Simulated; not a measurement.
Reaction (hydrogenolysis of the Si–N bond): `C[Si@@H]1S[Si@@H]1N` + H₂ → `C[SiH]1[SiH2]S1` + NH₃

Program: an electronic-structure code. Geometries: PBE0-D4/def2-TZVP. ΔE: electronic, gas phase. CBS: MP2 limit from def2 TZ/QZ plus the TZ coupled-cluster correction, frozen cores. This one scheme is used for every species. Functionals use def2-TZVPP. B3LYP here is the variant with VWN-RPA as its local correlation; programs differ in this. One conformer a species, not always the lowest.

`C[Si@@H]1S[Si@@H]1N`:

Cartesian coordinates in Å:
```
C -0.939 1.778 -0.637
Si -1.205 -0.004 -0.148
S -0.753 -0.499 1.906
Si 0.448 -1.429 0.363
N 2.112 -1.080 0.197
H -0.997 1.886 -1.723
H -1.710 2.411 -0.190
H 0.036 2.134 -0.301
H -2.536 -0.483 -0.603
H 0.317 -2.903 0.345
H 2.791 -1.683 0.634
H 2.438 -0.129 0.156
```

H₂:

Z-matrix (Å, degrees):
```
H
H 1 0.746
```

`C[SiH]1[SiH2]S1`:

Cartesian coordinates in Å:
```
C -0.130 1.352 -1.086
Si -0.362 0.353 0.469
Si 0.630 -1.623 0.860
S -1.439 -1.501 0.268
H 0.223 0.717 -1.900
H 0.600 2.148 -0.919
H -1.075 1.810 -1.386
H -0.825 1.187 1.607
H 0.860 -2.168 2.220
H 1.519 -2.273 -0.134
```

NH₃:

Cartesian coordinates in Å:
```
N -0.152 -0.085 -0.222
H 0.415 0.725 -0.441
H -0.741 0.168 0.562
H 0.477 -0.809 0.101
```

(1) Is it downhill or uphill in electronic energy at CCSD(T)/CBS, and by how much? (Estimate.)

(2) What do these levels give: r2SCAN-D4, r2SCAN, PBE0, B3LYP, HF/CBS(def2), MP2/CBS(def2)? (An estimate is asked.)

Largest T1 diagnostic among the species: 0.013.

## Answers

(1) Computed: Uphill: ΔE = +7.8 kcal/mol.

(2) Computed: r2SCAN-D4 8.4, r2SCAN 8.0, PBE0 5.9, B3LYP 6.0, HF/CBS(def2) 4.4, MP2/CBS(def2) 9.7 kcal/mol.

In def2-TZVPP, CCSD(T) changes the Hartree–Fock value by +2.9 kcal/mol (the triples alone add +0.8 kcal/mol) and MP2 changes it by +4.8 kcal/mol. The D4 term adds +2.1 kcal/mol with B3LYP and +1.2 kcal/mol with PBE0; it sums over pairs of atoms, weighted by their polarisabilities, and B3LYP, whose exchange is more repulsive, gets the larger term.

Wall-clock times of runs on species here (2 to 12 atoms): PBE0-D4/def2-TZVPP single point (4 runs), 0.05 to 6 s each on 2 to 4 threads; r2SCAN-D4/def2-TZVPP single point (4 runs), 0.2 to 9 s each on 2 to 4 threads; PBE0-D4/def2-TZVP vibrational analysis (3 runs), 0.15 s to 3.4 min each on 2 threads; PBE0-D4/def2-TZVP relaxation (4 runs), 0.15 to 40 s each on 2 to 4 threads; CCSD(T)/def2-TZVPP single point (4 runs), 0.1 s to 8 min each on 2 to 4 threads. They ran on various AMD EPYC and Arm Neoverse processors (where recorded). Some hosts were shared with other jobs. The program was a development build.
